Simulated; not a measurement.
Charge is removed step by step from the 6s down level of neutral berkelium, starting from [Xe] 4f14 5d10 5f9 6s(up 1, down 1) 6p6 7s2. All-electron calculation, scalar-relativistic Kohn-Sham, PBE, spin-polarised, spherical densities, point nucleus; open shells are filled with parallel spins first (spin-orbit coupling, left out, can overturn this in heavy ions). Program: a radial shooting solver on a logarithmic mesh with Libxc functionals.

| removed (e) | E - E(0) (eV) | eigenvalue (eV) | E minus straight line (eV) |
|---|---|---|---|
| 0 | 0.000 | -52.886 | 0.000 |
| 0.125 | 6.679 | -54.130 | -0.582 |
| 0.25 | 13.515 | -55.413 | -1.006 |
| 0.375 | 20.515 | -56.732 | -1.267 |
| 0.5 | 27.681 | -58.082 | -1.361 |
| 0.625 | 35.018 | -59.460 | -1.284 |
| 0.75 | 42.528 | -60.864 | -1.034 |
| 0.875 | 50.216 | -62.291 | -0.607 |
| 1 | 58.084 | -63.740 | 0.000 |

Removing the whole electron costs 58.084 eV by Delta-SCF, against 52.886 eV from minus the eigenvalue at the starting occupation. Slater's transition state (half an electron removed) gives 58.082 eV. Integrating minus the eigenvalue over the occupation (Janak's theorem) gives 58.158 eV. In this scalar-relativistic scheme the density is built from large components alone, so the theorem holds only approximately. The mean slope of the eigenvalue, de/dn, is 10.9 eV per electron.

Cost: 9 timed runs behind this needed 0.5 to 0.53 s of wall time each (median 0.5 s), on one thread (processor not recorded).
